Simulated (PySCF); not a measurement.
# Trend along the halogens: MBr molecules

MP2 with triple-zeta basis sets in PySCF, for the lowest determinant that a PBE0 search found; no spin–orbit coupling. De refers to high-spin ground-configuration atoms.

```csv
M,basis,"reference, frozen orbitals",state (unpaired electrons),Re (Å),ωe (cm⁻¹),De (eV)
F,def2-TZVPP,"RHF, 10",singlet (closed shell),1.759,693,2.76
Cl,x2c-TZVPPall,"RHF, 14",singlet (closed shell),2.131,464,2.35
Br,def2-TZVPP,"RHF, 18",singlet (closed shell),2.274,341,2.21
I,x2c-TZVPPall,"RHF, 27",singlet (closed shell),2.456,284,2.12
At,x2c-TZVPPall,"RHF, 43",singlet (closed shell),2.545,255,2.11
```

**Question.** By what factor does the bond length vary along the series?

**Answer.** At MP2 it runs from 1.759 Å (BrF) to 2.545 Å (AtBr), a factor of 1.45.

The rows differ in basis set, which adds steps of its own.

Down a group the atoms grow and get heavier, so bonds lengthen and wavenumbers fall; this series shows no clear exception.

Correlated steps freeze the inner cores (10 to 43 orbitals); shallow outer-core shells are correlated. These are scalar-relativistic numbers at best; spin–orbit coupling would shift them, the dissociation energy most. Where the molecule has an RHF reference, its open-shell atoms are computed with UHF.
